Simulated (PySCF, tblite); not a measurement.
Isomers of C9H9N3. Computed with GFN2-xTB (tblite): harmonic, unscaled wavenumbers at the GFN2-xTB geometry, gas phase. Errors from tens to a few hundred cm⁻¹ against measured bands are possible. One conformer each.

Electronic energies: PBE0/pcSseg-1 single points on the GFN2-xTB geometries (PySCF, gas phase).

| SMILES | electronic energy, lowest = 0 (kJ/mol) |
| --- | --- |
| c1cc2cnnn2cc1C1CC1 | 22.9 |
| c1cc(C2CC2)n2nncc2c1 | 11.8 |
| C=Cc1c(C)ccc2cnnn12 | 0.0 |

Q: How do GFN2-xTB zero-point energies change the relative energies?

A: 
| SMILES | ZPE (kJ/mol) | of it from modes above 1550 cm⁻¹ | electronic (kJ/mol) | with ZPE, lowest = 0 (kJ/mol) | lowest mode (cm⁻¹) | rings |
| --- | --- | --- | --- | --- | --- | --- |
| C=Cc1c(C)ccc2cnnn12 | 426.2 | 186.0 | 0.0 | 0.0 | 76 | 2 |
| c1cc(C2CC2)n2nncc2c1 | 431.3 | 177.2 | 11.8 | 17.0 | 58 | 3 |
| c1cc2cnnn2cc1C1CC1 | 431.2 | 177.0 | 22.9 | 27.9 | 59 | 3 |

The zero-point energies span 5.1 kJ/mol, from `C=Cc1c(C)ccc2cnnn12` to `c1cc(C2CC2)n2nncc2c1`. The order is unchanged.

Q: And how do the electronic energies of GFN2-xTB itself compare?

A: `C=Cc1c(C)ccc2cnnn12` 15.6; `c1cc(C2CC2)n2nncc2c1` 0.0; `c1cc2cnnn2cc1C1CC1` 7.7 kJ/mol, lowest = 0. Against the energies above, taken from the same isomer `C=Cc1c(C)ccc2cnnn12`, the largest difference is 30.8 kJ/mol.

Wall times with 21 atoms in the input, where recorded: PBE0/pcSseg-1 NMR shielding in PySCF (3 runs), 48 s to 3 min each. They ran on one thread of Arm Neoverse N1 or Arm Neoverse V2 (where recorded). Some hosts were shared, so the times are rough.
